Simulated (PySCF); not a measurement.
**Spinor energies of Cm⁷⁷⁺ (curium, charge +77)**

Start: [Ar] 3d1; 3d3/2 filled at m_j = +3/2. Calculated with PySCF 2.14 in an even-tempered Gaussian basis (15 s from 31 bohr⁻², ratio 2.8; 13 p from 40 bohr⁻², ratio 2.8; 8 d from 40 bohr⁻², ratio 2.8; 3 f from 120 bohr⁻², ratio 3): generalised Hartree-Fock with the X2C-1e Hamiltonian and a Gaussian nucleus; one run each with spin-orbit coupling (SO) switched off, then screened by Boettger's factors.

| spinor shell | electrons | ε, spin-free (eV) | ε, screened SO (eV) | weight of nominal j (screened SO) | rms radius, screened SO (bohr) |
| --- | --- | --- | --- | --- | --- |
| 1s1/2 | 2 | -135849.7 | -135747.6 | 1.000 | 0.0143 |
| 2s1/2 | 2 | -31286.0 | -31252.9 | 1.000 | 0.0575 |
| 2p1/2 | 2 | -26865.8 | -30443.7 | 1.000 | 0.0479 |
| 2p3/2 | 4 | -26865.8 | -25631.3 | 1.000 | 0.0577 |
| 3s1/2 | 2 | -12186.2 | -12176.0 | 1.000 | 0.142 |
| 3p1/2 | 2 | -10909.3 | -11857.5 | 1.000 | 0.134 |
| 3d3/2 | 1 | -10069.8 | -10225.4 | 1.000 | 0.127 |

(1) Where does 3p3/2 lie, and what is the 3p spin-orbit splitting (screened SO)?

```tsv
quantity	spin-free	screened SO
E (hartree)	-23884.98654	-24000.02437
M_J	3/2	3/2
⟨J²⟩	4.001	3.750
⟨L²⟩	6.000	6.195
⟨S²⟩	0.750	0.945
```

Each row is a mean over spinors that exchange with the open shell spreads, by up to 37.282 eV (3p1/2).

Breit and QED terms are absent; they matter most for the inner s and p1/2 levels.

Densities and radii are taken from the X2C orbitals without a picture-change correction, which distorts them close to the nucleus.

Without spin-orbit coupling the j labels of p, d and f shells carry no meaning; the spin-free column gives the mean over the occupied spinors of each nl shell, and its ⟨J²⟩ belongs to a mixture of degenerate components.

Answers

(1) At -10570.9 eV, 1286.6 eV above 3p1/2.
